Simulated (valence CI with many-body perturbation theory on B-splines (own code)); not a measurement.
## Forbidden lines of Db⁹¹⁺

Calculated by configuration interaction combined with many-body perturbation theory (CI+MBPT): four valence electrons over a frozen Dirac-Fock core [Ne], a basis of 11 s, 11 p, 9 d, 7 f, 5 g, 2 h, 1 i functions for each j, with the one-electron correlation potential Σ1 (screened to all orders), the two-electron term Σ2, the three-electron term Σ3, Breit, model QED; selected single and double excitations, second order for the rest (own B-spline code, finite nucleus).

The last digits are not significant, and no measured levels were compared; by estimate large intervals hold to a few tenths of a per cent, small ones and those within an open d or f shell to about a per cent.

Lines 1 to 24 of 24 in falling wavelength, among levels below 43911 × 10³ cm⁻¹, chosen from the decays that carry over 1 % of a level's rate. Wavelengths and rates use the calculated energies. Electric multipoles are in the length gauge, E1 and E2 with the static RPA response of the core. Weak lines are less certain than strong ones. Lines between different terms over intervals too small for the method are left out, as are lines whose strength nearly cancels.

Levels are named by their leading jj configuration (3d3/2^4 stands for four electrons in 3d with j = 3/2), which in mixed levels can hold well under half, so a name can repeat and another be missing. Letters in brackets count levels of one name in rising energy.

```csv
λ vac (Å),Upper,Lower,Type,A (s⁻¹),Branch %
6.169,(3s 3p1/2 3p3/2 3d5/2) J=4 [a],(3s 3p1/2^2 3d5/2) J=3,M1,3.93e+10,9.9
6.091,(3s 3p1/2 3p3/2 3d3/2) J=0,(3s 3p1/2^2 3d3/2) J=1,M1,4.04e+10,7.9
6.082,(3s 3p1/2 3p3/2 3d3/2) J=1 [a],(3s 3p1/2^2 3d3/2) J=1,M1,3.80e+10,1.9
6.063,(3s 3p1/2 3p3/2 3d5/2) J=5,(3s 3p1/2^2 3d5/2) J=3,E2,4.55e+09,8.1
6.035,(3s 3p1/2 3p3/2 3d5/2) J=1 [a],(3s 3p1/2^2 3d5/2) J=2,M1,3.64e+10,1.0
6.019,(3s^2 3p3/2 3d5/2) J=4,(3s^2 3p1/2 3d5/2) J=3,M1,3.74e+10,46.9
6.019,(3s^2 3p3/2 3d5/2) J=4,(3s^2 3p1/2 3d5/2) J=3,E2,1.94e+09,2.4
6.011,(3s 3p1/2 3p3/2 3d3/2) J=4,(3s 3p1/2^2 3d3/2) J=2,E2,5.06e+09,2.4
6.006,(3s^2 3p3/2 3d5/2) J=4,(3s^2 3p1/2 3d5/2) J=2,E2,3.60e+09,4.5
5.982,(3s^2 3p1/2 3p3/2) J=1,(3s^2 3p1/2^2) J=0,M1,4.91e+10,100.0
5.956,(3s^2 3p3/2 3d5/2) J=2,(3s^2 3p1/2 3d5/2) J=2,M1,2.91e+10,1.7
5.946,(3s^2 3p1/2 3p3/2) J=2,(3s^2 3p1/2^2) J=0,E2,4.80e+09,100.0
5.940,(3s^2 3p3/2^2) J=2,(3s^2 3p1/2 3p3/2) J=2,M1,3.74e+10,18.6
5.940,(3s^2 3p3/2^2) J=2,(3s^2 3p1/2 3p3/2) J=2,E2,8.46e+09,4.2
5.905,(3s^2 3p3/2^2) J=2,(3s^2 3p1/2 3p3/2) J=1,M1,3.75e+10,18.6
5.905,(3s^2 3p3/2^2) J=2,(3s^2 3p1/2 3p3/2) J=1,E2,3.67e+09,1.8
5.851,(3s^2 3p3/2^2) J=0,(3s^2 3p1/2 3p3/2) J=2,E2,1.28e+10,7.9
5.825,(3s^2 3p3/2 3d5/2) J=1,(3s^2 3p1/2 3d5/2) J=2,M1,3.81e+10,1.3
5.817,(3s^2 3p3/2^2) J=0,(3s^2 3p1/2 3p3/2) J=1,M1,7.76e+10,48.0
4.556,(3s 3p1/2 3p3/2 3d3/2) J=4,(3s^2 3p1/2 3p3/2) J=2,E2,1.24e+10,5.8
4.534,(3s 3p1/2 3d3/2^2) J=3,(3s^2 3p1/2 3d3/2) J=2,E2,2.04e+10,2.0
4.519,(3s 3p1/2^2 3d3/2) J=2,(3s^2 3p1/2^2) J=0,E2,1.57e+10,10.3
3.914,(3s 3p1/2 3p3/2 3d5/2) J=1 [a],(3s^2 3p1/2 3p3/2) J=1,E2,4.31e+10,1.2
3.892,(3s 3p1/2^2 3d5/2) J=2,(3s^2 3p1/2^2) J=0,E2,5.65e+10,2.7
```

The run behind this took 3.6 min on one thread of Arm Neoverse V1. The host was shared, so the time is rough.
